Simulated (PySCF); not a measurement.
Choosing a molecule for a target property.

Each SMILES stands for a single optimised conformer of the isolated species, non-relativistic unless stated; the electronic structure was computed with PySCF and density fitting.

Dipoles, sizes and rotational constants follow the conformer. The torsions of the flexible species, by atom-mapped SMILES:
- `[F:1][CH:2]([F:3])[c:4]1[cH:5][o:6][c:7]([SiH3:8])[cH:9]1`: F1–C2–C4–C5 -64°
- `[CH3:1][C:2](=[O:3])[C:4]1=[CH:5][SiH2:6][C:7]1([F:8])[F:9]`: C1–C2–C4–C5 180°
- `[CH3:1]/[CH:2]=[CH:3]\[P@H:4](=[S:5])[CH2:6][PH2:7]`: C2–C3–P4–S5 -68°, C3–P4–C6–P7 78°, H–P7–C6–P4 52°, H–P7–C6–P4 -40°
- `[H]/[N:1]=[CH:2]/[C@@H:3]1[CH2:4][CH2:5][C@@H:6]1[F:7]`: N1–C2–C3–C4 -9°
- `[NH2:1][SiH:2]([NH2:3])[C:4]#[C:5][CH2:6][F:7]`: H–N1–Si2–N3 180°, H–N1–Si2–N3 -44°, H–N3–Si2–N1 -50°, H–N3–Si2–N1 174°

(1) Wanted: electronic spatial extent ⟨r²⟩ about the centre of nuclear charge above 1700 bohr² (CAM-B3LYP/def2-SVPD) and HOMO–LUMO gap above 7.9 eV (CAM-B3LYP/def2-SVPD), at GFN2-xTB geometries. Which candidate meets both?
A. `Cc1c[nH]c(F)p1`
B. `C/C=C\[P@H](=S)CP`
C. `N[SiH](N)C#CCF`
D. `FC(F)c1coc([SiH3])c1`
E. `N(/[H])=C\[C@@H]1CC[C@@H]1F`
F. `CC(=O)C1=C[SiH2]C1(F)F`

(2) Wanted: static isotropic polarisability between 84 au and 87 au (CAM-B3LYP/def2-SVPD) and dipole moment above 1.8 D (CAM-B3LYP/def2-SVPD), at GFN2-xTB geometries. Which candidate meets both?
A. `[C@@H]1(F)[C@@H](CC1)/C=N/[H]`
B. `CC1=CC=CO[Si]1(F)F`
C. `CC(=O)C1=C[SiH2]C1(F)F`
D. `N[SiH](N)C#CCF`
E. `c1c(coc1[SiH3])C(F)F`
F. `C/C=C\[P@H](=S)CP`

(3) Wanted: lowest triplet excitation (Tamm–Dancoff) between 3.3 eV and 4.4 eV (TDA CAM-B3LYP/def2-SVPD) and lowest singlet excitation below 5.4 eV (TDDFT CAM-B3LYP/def2-SVPD), at GFN2-xTB geometries. Which candidate meets both?
A. `CC1=CC=CO[Si]1(F)F`
B. `Cc1c[nH]c(F)p1`
C. `CC(=O)C1=C[SiH2]C1(F)F`
D. `N[SiH](N)C#CCF`
E. `C=C1OC=C([SiH3])C1(F)F`
F. `FC(F)c1coc([SiH3])c1`

(4) Wanted: smallest rotational constant below 0.66 GHz (GFN2-xTB) and HOMO energy below -7.7 eV (CAM-B3LYP/def2-SVPD), at GFN2-xTB geometries. Which candidate meets both?
A. `FC(F)c1coc([SiH3])c1`
B. `FC1(F)[SiH2]C=C1C(=O)C`
C. `CC1=CC=CO[Si]1(F)F`
D. `Cc1c[nH]c(F)p1`
E. `C/C=C\[P@H](=S)CP`

## Answers

(1) D. Computed values:
```csv
species,electronic spatial extent ⟨r²⟩ about the centre of nuclear charge,HOMO–LUMO gap
N(/[H])=C\[C@@H]1CC[C@@H]1F,706 bohr²,9.91 eV
Cc1c[nH]c(F)p1,866 bohr²,8.41 eV
CC(=O)C1=C[SiH2]C1(F)F,1344 bohr²,7.79 eV
N[SiH](N)C#CCF,1510 bohr²,9.63 eV
C/C=C\[P@H](=S)CP,1624 bohr²,7.93 eV
FC(F)c1coc([SiH3])c1,1823 bohr²,8.74 eV
```

(2) C. Computed values:
| species | static isotropic polarisability | dipole moment |
| --- | --- | --- |
| [C@@H]1(F)[C@@H](CC1)/C=N/[H] | 63.7 au | 1.57 D |
| N[SiH](N)C#CCF | 78.5 au | 2.03 D |
| CC1=CC=CO[Si]1(F)F | 81.3 au | 3.39 D |
| CC(=O)C1=C[SiH2]C1(F)F | 86.5 au | 2.63 D |
| c1c(coc1[SiH3])C(F)F | 88.2 au | 2.27 D |
| C/C=C\[P@H](=S)CP | 120.2 au | 4.22 D |

(3) E. Computed values:
| species | lowest triplet excitation (Tamm–Dancoff) | lowest singlet excitation |
| --- | --- | --- |
| CC1=CC=CO[Si]1(F)F | 2.94 eV | 4.91 eV |
| CC(=O)C1=C[SiH2]C1(F)F | 3.12 eV | 3.58 eV |
| Cc1c[nH]c(F)p1 | 3.51 eV | 5.53 eV |
| C=C1OC=C([SiH3])C1(F)F | 3.68 eV | 5.35 eV |
| FC(F)c1coc([SiH3])c1 | 3.79 eV | 5.86 eV |
| N[SiH](N)C#CCF | 4.96 eV | 5.67 eV |

(4) A. Computed values:
| species | smallest rotational constant | HOMO energy |
| --- | --- | --- |
| FC(F)c1coc([SiH3])c1 | 0.594 GHz | -8.40 eV |
| C/C=C\[P@H](=S)CP | 0.726 GHz | -7.75 eV |
| FC1(F)[SiH2]C=C1C(=O)C | 0.870 GHz | -9.04 eV |
| CC1=CC=CO[Si]1(F)F | 0.994 GHz | -8.08 eV |
| Cc1c[nH]c(F)p1 | 1.303 GHz | -7.57 eV |

Timing: 8 timed runs behind this (TDDFT CAM-B3LYP/def2-SVPD; inputs of 12 to 17 atoms) needed 29 s to 3.1 min of wall time each (median 58 s), on one thread of various AMD EPYC, Arm Neoverse and Intel Xeon processors (where recorded). Some hosts were shared with other jobs, which can slow a run.
